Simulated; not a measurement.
Two members of one family (SiC nanocrystals, H-capped), computed with an electronic-structure code in the gas phase. Binding counts from free atoms in the multiplicity of their measured ground term, without zero-point energy. The structures are stationary points that may keep the symmetry of their start.

First: C4H16Si6, cut from zinc blende (singlet, charge 0, PBE-D4/def2-SVP geometry).

```xyz
26

Si    1.2488   -0.4749   -1.7592
Si    1.5762    1.3521    0.7528
Si   -0.9140    1.6828   -1.1031
Si   -1.5762   -1.3517   -0.7541
Si   -1.2492    0.4734    1.7593
Si    0.9149   -1.6809    1.1032
C     0.9372    1.2563   -1.0357
C     0.2872   -1.7224   -0.6917
C     0.6094    0.0723    1.7750
C    -1.8359    0.3961   -0.0484
H     2.7230   -0.7947   -1.7369
H     0.7760   -0.5377   -3.1912
H     3.0540    1.0485    0.7971
H     1.3644    2.7375    1.3116
H    -1.4096    1.6440   -2.5275
H    -1.1510    3.0704   -0.5602
H    -2.0774   -1.4217   -2.1755
H    -2.3399   -2.3644    0.0638
H    -1.4937    1.8484    2.3315
H    -2.0064   -0.5260    2.5983
H     2.3862   -2.0118    1.1514
H     0.1760   -2.6970    1.9396
H     1.4945    1.9997   -1.6499
H     0.4582   -2.7430   -1.1018
H     0.9712    0.1145    2.8275
H    -2.9238    0.6300   -0.0760
```

```
              level  HOMO (eV)  LUMO (eV)  gap (eV)  binding per atom (eV)
    PBE-D4/def2-SVP      -6.98      -0.79      6.19                   3.79
   PBE-D4/def2-TZVP      -7.04      -1.09      5.95                   3.78
r2SCAN-D4/def2-TZVP      -7.31      -0.79      6.53                   3.78
   B97M-V/def2-TZVP      -7.51      -1.00      6.51                   3.78
  PBE0-D4/def2-TZVP      -8.22      -0.28      7.95                   3.77
```

Second: C6H22Si6, cut from zinc blende, rod (singlet, charge 0, PBE-D4/def2-SVP geometry).

```xyz
34

Si   -1.722   -2.844    0.457
Si   -1.480    1.656    0.889
Si    1.458   -2.990    0.456
Si    1.624    1.516    0.889
Si   -0.024   -0.533   -0.876
Si    0.180    3.983   -0.478
C    -0.179   -3.947    0.439
C     0.023    0.507    0.713
C    -1.607   -1.576   -0.948
C    -1.424    2.972   -0.474
C     1.458   -1.715   -0.947
C     1.687    2.831   -0.474
H    -1.807   -2.125    1.780
H    -2.970   -3.681    0.317
H    -1.444    2.332    2.237
H    -2.765    0.867    0.815
H     1.608   -2.282    1.781
H     2.624   -3.936    0.316
H     1.649    2.191    2.237
H     2.833    0.615    0.815
H     0.019    0.400   -2.065
H     0.219    4.846    0.758
H     0.221    4.897   -1.678
H    -0.212   -4.652    1.298
H    -0.208   -4.570   -0.483
H    -0.009   -0.207    1.569
H    -2.503   -0.919   -0.930
H    -1.625   -2.120   -1.918
H    -2.292    3.658   -0.365
H    -1.533    2.469   -1.461
H     2.410   -1.143   -0.929
H     1.428   -2.259   -1.918
H     2.613    3.438   -0.364
H     1.751    2.321   -1.460
```

Task: What does the change do? Estimate second minus first.

Result: 
| level | Δ HOMO (eV) | Δ LUMO (eV) | Δ gap (eV) | Δ binding per atom (eV) |
| --- | --- | --- | --- | --- |
| PBE-D4/def2-SVP | 0.26 | 0.37 | 0.11 | 0.04 |
| PBE-D4/def2-TZVP | 0.27 | 0.41 | 0.14 | 0.04 |
| r2SCAN-D4/def2-TZVP | 0.28 | 0.43 | 0.15 | 0.03 |
| B97M-V/def2-TZVP | 0.31 | 0.36 | 0.04 | 0.03 |
| PBE0-D4/def2-TZVP | 0.27 | 0.41 | 0.14 | 0.03 |

Wall time of the runs with 26 to 34 atoms in the input: PBE-D4/def2-TZVP single point (4 runs), 7.5 to 23 s each on 2 to 4 threads, plus one NVIDIA H100 GPU for 3 of the runs; PBE0-D4/def2-TZVP single point (5 runs), 6 to 62 s each on 2 to 4 threads, plus one NVIDIA H100 GPU for 4 of the runs; PBE-D4/def2-SVP relaxation (2 runs), 15 to 18 s each on 2 to 4 threads, plus one NVIDIA H100 GPU for one of the runs; r2SCAN-D4/def2-TZVP single point (2 runs), 8.5 to 36 s each on 2 to 4 threads, plus one NVIDIA H100 GPU for one of the runs; PBE-D4/def2-SVP single point (5 runs), 5.5 to 92 s each on 2 to 4 threads, plus one NVIDIA H100 GPU for one of the runs; B97M-V/def2-TZVP single point (2 runs), 9 to 76 s each on 2 to 4 threads, plus one NVIDIA H100 GPU for one of the runs. They ran on 2 to 4 threads of AMD EPYC 7R13 or Arm Neoverse V1, plus one NVIDIA H100 GPU for 11 of the runs. Each time covers all that its run computed. The hosts and some GPUs were shared, and the program was a development build.
